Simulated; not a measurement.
Species: neutral vanadium. Configuration: [Ar] 3d3 4s2.

Method: non-relativistic Kohn-Sham, PBEsol, spin-polarised, spherical densities, point nucleus; open shells are filled with parallel spins first; computed with a radial shooting solver on a logarithmic mesh with Libxc functionals.

Energy parts (eV):
| part | energy |
|---|---|
| total | -25650.636 |
| kinetic | 25625.382 |
| electron-nucleus | -60843.738 |
| Hartree | 10761.634 |
| exchange-correlation | -1193.914 |

Orbitals (lengths in bohr, moments of r in powers of bohr; <r^-3> diverges for s and p1/2; r(90%) holds 90 % of the orbital's charge):
| orbital | occ. | eigenvalue (eV) | <1/r> | <r> | <r^-3> | r(90%) |
|---|---|---|---|---|---|---|
| 1s up | 1 | -5318.956 | 22.51 | 0.06710 | - | 0.120 |
| 1s down | 1 | -5318.963 | 22.51 | 0.06710 | - | 0.120 |
| 2s up | 1 | -594.3910 | 4.728 | 0.3115 | - | 0.483 |
| 2s down | 1 | -593.3604 | 4.734 | 0.3111 | - | 0.483 |
| 2p up | 3 | -501.4769 | 4.671 | 0.2755 | 301.3 | 0.452 |
| 2p down | 3 | -500.6944 | 4.677 | 0.2751 | 302.0 | 0.451 |
| 3s up | 1 | -69.8919 | 1.470 | 0.9569 | - | 1.43 |
| 3s down | 1 | -67.1086 | 1.467 | 0.9582 | - | 1.44 |
| 3p up | 3 | -44.7408 | 1.347 | 1.020 | 35.64 | 1.57 |
| 3p down | 3 | -41.9859 | 1.342 | 1.023 | 35.36 | 1.58 |
| 3d up | 3 | -6.2319 | 0.9756 | 1.403 | 2.625 | 2.47 |
| 3d down | 0 | -3.7992 | 0.9282 | 1.537 | 2.423 | 2.81 |
| 4s up | 1 | -4.9419 | 0.3958 | 3.291 | - | 4.97 |
| 4s down | 1 | -4.2442 | 0.3674 | 3.508 | - | 5.31 |
| 4p up | 0 | -1.5685 | 0.2868 | 4.524 | 1.544 | 7.08 |
| 4p down | 0 | -1.2954 | 0.2610 | 4.921 | 1.151 | 7.74 |

The highest occupied level is 4s down at -4.244 eV. Virial ratio -V/T = 2.00099. The spin density at the nucleus is 0.0871 e/bohr^3 (1s -0.0020, 2s -0.8353, 3s 0.2533, 4s 0.6712), a Fermi contact field of 4.57 T. For comparison, the ionisation energy in NIST's Atomic Spectra Database is 6.746 eV (measured). In exact Kohn-Sham theory the highest level is minus the ionisation energy, but local and semilocal functionals leave it too shallow, through self-interaction and a potential that decays too fast; potentials with the right tail come closer. The electron density at the nucleus is 8169 e/bohr^3. The density falls to 0.001 e/bohr^3 at r = 4.75 bohr.

Time and hardware: the run behind this took 0.17 s (wall time) on one thread (processor not recorded).
